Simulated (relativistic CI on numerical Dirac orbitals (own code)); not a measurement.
**Energy levels of Mt L**

Method of calculation: Dirac-Coulomb-Breit CI, KLI orbitals optimised for each configuration, model QED (radiative potential, 1s self-energy scaled to tabulated hydrogen-like ionisation energies), unscaled Slater integrals (own radial code, finite nucleus).

CI space (outside the closed core [Kr]): 4d10 4f14, 4d10 4f13 5s, 4d10 4f12 5s2, 4d10 4f13 5p, 4d10 4f12 5s 5p, 4d9 4f14 5s, 4d10 4f13 5d, 4d9 4f13 5s2, 4d10 4f12 5p2, 4d10 4f12 5s 5d, 4d10 4f13 5f, 4d9 4f13 5s 5p, 4d9 4f14 5p, 4d10 4f12 5p 5d, 4d10 4f13 6s, 4d10 4f13 5g. Levels of other configurations are missing.

| No. | Configuration | Term | J | E (10³ cm⁻¹) | % | jj configuration (%) |
| --- | --- | --- | --- | --- | --- | --- |
| 41 | 4f12(3P) 5s<4P> 5p | 3D° | 3 | 7018.0 | 27 | 4f7/2^6 5s 5p1/2 (99) |
| 42 | 4f12(1D) 5s<2D> 5p | 3F° | 2 | 7019.2 | 25 | 4f7/2^6 5s 5p1/2 (98) |
| 43 | 4d10 4f13 5d | 3P° | 2 | 7049.0 | 61 | 4f7/2^7 5d3/2 (98) |
| 44 | 4d9 4f14 5s | 3D | 3 | 7053.1 | 100 | 4d5/2^5 5s (100) |
| 45 | 4f12(1S) 5s<2S> 5p | 3P° | 0 | 7064.3 | 61 | 4f7/2^6 5s 5p1/2 (98) |
| 46 | 4d9 4f14 5s | 1D | 2 | 7070.6 | 58 | 4d5/2^5 5s (99) |
| 47 | 4d10 4f13 5d | 3H° | 5 | 7077.3 | 49 | 4f7/2^7 5d3/2 (99) |
| 48 | 4d10 4f13 5d | 3F° | 3 | 7090.2 | 42 | 4f7/2^7 5d3/2 (99) |
| 49 | 4d10 4f13 5d | 3G° | 4 | 7103.2 | 45 | 4f7/2^7 5d3/2 (98) |
| 50 | 4f12(1S) 5s<2S> 5p | 3P° | 1 | 7124.9 | 40 | 4f7/2^6 5s 5p1/2 (97) |
| 51 | 4f12(3H) 5s<4H> 5p | 5I° | 5 | 7130.4 | 27 | 4f5/2^5 4f7/2^7 5s 5p1/2 (100) |
| 52 | 4f12(1G) 5s<2G> 5p | 3G° | 4 | 7149.7 | 24 | 4f5/2^5 4f7/2^7 5s 5p1/2 (100) |
| 53 | 4f12(3F) 5s<4F> 5p | 5G° | 3 | 7156.0 | 29 | 4f5/2^5 4f7/2^7 5s 5p1/2 (100) |
| 54 | 4f12(3H) 5s<4H> 5p | 5I° | 6 | 7189.1 | 31 | 4f5/2^5 4f7/2^7 5s 5p1/2 (99) |
| 55 | 4f12(3H) 5s<4H> 5p | 3H° | 5 | 7192.2 | 27 | 4f5/2^5 4f7/2^7 5s 5p1/2 (99) |
| 56 | 4d10 4f12 5s 5p | 3G° | 4 | 7200.5 | 28 | 4f5/2^5 4f7/2^7 5s 5p1/2 (99) |
| 57 | 4f12(3F) 5s<4F> 5p | 5F° | 2 | 7204.3 | 23 | 4f5/2^5 4f7/2^7 5s 5p1/2 (98) |
| 58 | 4f12(3F) 5s<4F> 5p | 3G° | 5 | 7213.9 | 28 | 4f5/2^5 4f7/2^7 5s 5p1/2 (100) |
| 59 | 4f12(3F) 5s<2F> 5p | 1G° | 4 | 7215.1 | 21 | 4f5/2^5 4f7/2^7 5s 5p1/2 (99) |
| 60 | 4f12(3F) 5s<2F> 5p | 3G° | 3 | 7219.4 | 27 | 4f5/2^5 4f7/2^7 5s 5p1/2 (99) |
| 61 | 4f12(3F) 5s<4F> 5p | 5G° | 4 | 7221.4 | 30 | 4f5/2^5 4f7/2^7 5s 5p1/2 (99) |
| 62 | 4f12(3F) 5s<2F> 5p | 3G° | 3 | 7223.6 | 27 | 4f5/2^5 4f7/2^7 5s 5p1/2 (99) |
| 63 | 4f12(1I) 5s<2I> 5p | 3K° | 6 | 7227.2 | 39 | 4f5/2^5 4f7/2^7 5s 5p1/2 (99) |
| 64 | 4f12(3F) 5s<2F> 5p | 3F° | 2 | 7233.0 | 29 | 4f5/2^5 4f7/2^7 5s 5p1/2 (99) |
| 65 | 4f12(3P) 5s<4P> 5p | 5D° | 1 | 7246.5 | 42 | 4f5/2^5 4f7/2^7 5s 5p1/2 (99) |
| 66 | 4f12(3P) 5s<4P> 5p | 3D° | 3 | 7278.2 | 29 | 4f5/2^5 4f7/2^7 5s 5p1/2 (98) |
| 67 | 4f12(3P) 5s<2P> 5p | 3D° | 2 | 7279.1 | 25 | 4f5/2^5 4f7/2^7 5s 5p1/2 (96) |
| 68 | 4f12(3P) 5s<2P> 5p | 3P° | 1 | 7284.2 | 33 | 4f5/2^5 4f7/2^7 5s 5p1/2 (96) |
| 69 | 4f12(1I) 5s<2I> 5p | 3K° | 7 | 7284.8 | 38 | 4f5/2^5 4f7/2^7 5s 5p1/2 (98) |
| 70 | 4f12(1I) 5s<2I> 5p | 3H° | 6 | 7285.6 | 38 | 4f5/2^5 4f7/2^7 5s 5p1/2 (98) |
| 71 | 4f12(1I) 5s<2I> 5p | 3I° | 5 | 7294.5 | 36 | 4f5/2^5 4f7/2^7 5s 5p1/2 (98) |
| 72 | 4f12(3P) 5s<2P> 5p | 3P° | 0 | 7317.0 | 49 | 4f5/2^5 4f7/2^7 5s 5p1/2 (99) |
| 73 | 4f12(3P) 5s<2P> 5p | 3D° | 1 | 7318.1 | 49 | 4f5/2^5 4f7/2^7 5s 5p1/2 (99) |
| 74 | 4f12(3P) 5s<4P> 5p | 5D° | 2 | 7318.6 | 37 | 4f5/2^5 4f7/2^7 5s 5p1/2 (99) |
| 75 | 4d10 4f13 5d | 3H° | 4 | 7335.9 | 85 | 4f5/2^5 4f7/2^8 5d3/2 (99) |
| 76 | 4d10 4f13 5d | 3D° | 1 | 7340.1 | 46 | 4f5/2^5 4f7/2^8 5d3/2 (87) |
| 77 | 4d10 4f13 5d | 3F° | 2 | 7346.3 | 57 | 4f5/2^5 4f7/2^8 5d3/2 (99) |
| 78 | 4d10 4f13 5d | 3G° | 3 | 7368.8 | 69 | 4f5/2^5 4f7/2^8 5d3/2 (98) |
| 79 | 4f12(3H) 5s<4H> 5p | 5I° | 4 | 7403.2 | 39 | 4f5/2^4 4f7/2^8 5s 5p1/2 (99) |
| 80 | 4d10 4f13 5d | 3H° | 6 | 7404.6 | 100 | 4f7/2^7 5d5/2 (100) |
| 81 | 4d10 4f13 5d | 1D° | 2 | 7408.5 | 58 | 4f7/2^7 5d5/2 (99) |
| 82 | 4d10 4f13 5d | 3F° | 4 | 7433.7 | 63 | 4f7/2^7 5d5/2 (99) |
| 83 | 4d10 4f13 5d | 3D° | 3 | 7433.9 | 47 | 4f7/2^7 5d5/2 (99) |
| 84 | 4d10 4f13 5d | 1P° | 1 | 7439.4 | 82 | 4f7/2^7 5d5/2 (87) |
| 85 | 4d10 4f13 5d | 3G° | 5 | 7440.1 | 83 | 4f7/2^7 5d5/2 (100) |

Energies count from the lowest computed level; ° marks odd parity. Percentages are summed over parent terms; the parents shown are those of the largest component, closed shells are left out there, and <> holds an intermediate term. Filled j subshells are mostly left out of the jj labels.

The mean weight of the leading LS term, summed over parents, in these 45 levels is 44 %, and that of the leading jj configuration (from the same eigenvectors) 98 %, so jj coupling describes them better and the LS labels are nominal.

At this charge energies of transitions that change n are usually good to better than 1 %, and those within a shell (Δn = 0) to a few per cent.

LS names give the leading component of a level, which can be under half, so a name can repeat, a term be missing and a line seem to break the LS rules.

The calculation behind this took 1.2 s on one thread (processor not recorded).
